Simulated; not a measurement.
Results at the PBE0-D4/def2-TZVP geometry: HOMO energy (PBE/def2-TZVPP) -6.27 eV; size of the dipole moment (B3LYP/def2-TZVPP) 0.32 D; size of the dipole moment (ωB97M-V/def2-TZVPP) 0.22 D.

Which molecule gave them?
A. `NB(S)[SiH2][SiH3]`
B. `[GeH3][SbH2]`
C. `O=CNCF`
D. `C1=CS[SiH2]1`

B. The others give `C1=CS[SiH2]1`: -5.49, 1.31, 1.37; `O=CNCF`: -6.30, 3.80, 3.80; `NB(S)[SiH2][SiH3]`: -6.19, 3.04, 3.06.

B3LYP here is the variant with VWN-RPA as its local correlation; programs differ in this.

Wall-clock times of runs on species here: PBE0-D4/def2-TZVP vibrational analysis (3 runs), 70 s to 2 min each. They ran on 2 threads of AMD EPYC 7B13 or Arm Neoverse V2. Shared hosts; development build.
